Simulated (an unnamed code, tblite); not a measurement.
Cost and result up the ladder for pillar[5]arene methyl ether (C₄₅H₅₀O₁₀) (105 atoms). Total charge 0; singlet. Geometry: PBE-D4/def2-SVP.

The unnamed code on 11 threads of AMD EPYC 7R13 on a shared host and a whole NVIDIA H100 80GB HBM3; xTB runs through tblite. Times are rough, summed over both states, and most runs start from the orbitals of an earlier one. PBE0-D4/def2-SVP serves as the yardstick here, not as an exact answer. The other state is a doublet.

The xTB rows come from tblite. Single mean-field runs in def2-SVP are fitted with def2-universal-jkfit. HOMO above LUMO, or a gap near zero within one spin, warns that the state may not be the lowest or that an electron is smeared out.

Raw xTB energies of ions are shifted by several eV.

```tsv
level	functions	vertical IE (eV)	difference from PBE0-D4/def2-SVP (eV)	remarks
PBE-D4/def2-SVP	1020	5.70	-0.62	gap within one spin near zero (+1 doublet)
BLYP-D4/def2-SVP (with forces)	1020	5.56	-0.75	gap within one spin near zero (+1 doublet)
GFN2-xTB	270	10.73	4.41	–
PBE0-D4/def2-SVP (with forces)	1020	6.32	0.00	–
GFN1-xTB	320	11.78	5.46	–
```

Task: Estimate how long each takes.

Result: PBE-D4/def2-SVP 24 s; BLYP-D4/def2-SVP (with forces) 27 s; PBE0-D4/def2-SVP (with forces) 38 s. On shared hardware such times vary by a factor of up to 3.
